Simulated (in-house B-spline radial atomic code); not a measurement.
B3LYP (VWN-RPA) excitations of the lawrencium ion Lr³⁺

Method: B3LYP (VWN-RPA). Computed with a B-spline radial code for spherical atoms: linear response of the closed shell [Rn] 5f14 with the functional's adiabatic kernel; scalar-relativistic (spin-free one-electron X2C), finite nucleus, no spin-orbit coupling, no double excitations, S, P, D and F terms only; shells from n = 4 respond. Only terms of natural parity with L up to 3 were computed.

Spin-orbit coupling is strong here, so these LS terms don't match observed levels.

Command:
```bash
python run_td.py task.json out
```
Settings (radii: box in bohr, nucleus in fm):
```
Z                        103
electrons                100
configuration            [Rn] 5f14
hamiltonian              x2c
method                   b3lyp
box_radius               23.08
rms_radius               5.94651
intervals                71
```

Run time, properties included: 5.4 s on 1 thread of Intel(R) Xeon(R) 6975P-C (Granite Rapids), on a shared host.

The lowest states, in the order of their Tamm-Dancoff energies; the method's threshold (minus the highest occupied level) is 39.34 eV. Labels give the largest channel, * marks a mixed state, and oscillator strengths are full-response dipole values. Semilocal kernels can invert the small singlet-triplet splittings of Rydberg terms. Energies in eV:

| state | full response | Tamm-Dancoff | oscillator strength |
| --- | --- | --- | --- |
| 5f → 7s 3F | 12.188 | 12.195 | - |
| 5f → 7s 1F | 12.369 | 12.373 | - |
| 5f → 6d 3P | 13.103 | 13.164 | - |
| 5f → 6d 3F | 13.631 | 13.658 | - |
| 5f → 6d 1F | 14.200 | 14.211 | - |
| 5f → 6d 1P | 15.354 | 15.717 | 0.331 |
| 5f → 7p 3D | 20.069 | 20.074 | - |
| 5f → 7p 1D | 20.349 | 20.363 | - |
| 5f → 8s 3F | 26.845 | 26.847 | - |
| 5f → 8s 1F | 26.891 | 26.891 | - |
| 5f → 7d 3P | 27.843 | 27.855 | - |
| 5f → 7d 3F | ? | ? | - |
| 5f → 7d 1F | 28.060 | 28.062 | - |
| 5f → 7d 1P | ? | ? | ? |
| 5f → 6f 3S | 28.936 | 28.942 | - |
| 5f → 6f 3D | 29.045 | 29.047 | - |

Problem. Where does 5f → 7d 1P lie?

Solution. At 28.177 eV in full response, 28.207 eV in Tamm-Dancoff, oscillator strength 0.00563.

Problem. Where does 5f → 7d 3F lie?

Solution. At 27.953 eV in full response, 27.958 eV in Tamm-Dancoff.

Problem. How large is the singlet-triplet splitting of 5f → 7s (F terms) in Tamm-Dancoff?

Solution. 0.178 eV, from the unrounded values.

Problem. What polarisabilities and dispersion coefficient does the method give?

Solution. Dipole 5.895 bohr³, quadrupole 11.29 bohr⁵, C6 40.16 hartree·bohr⁶ for two such species.
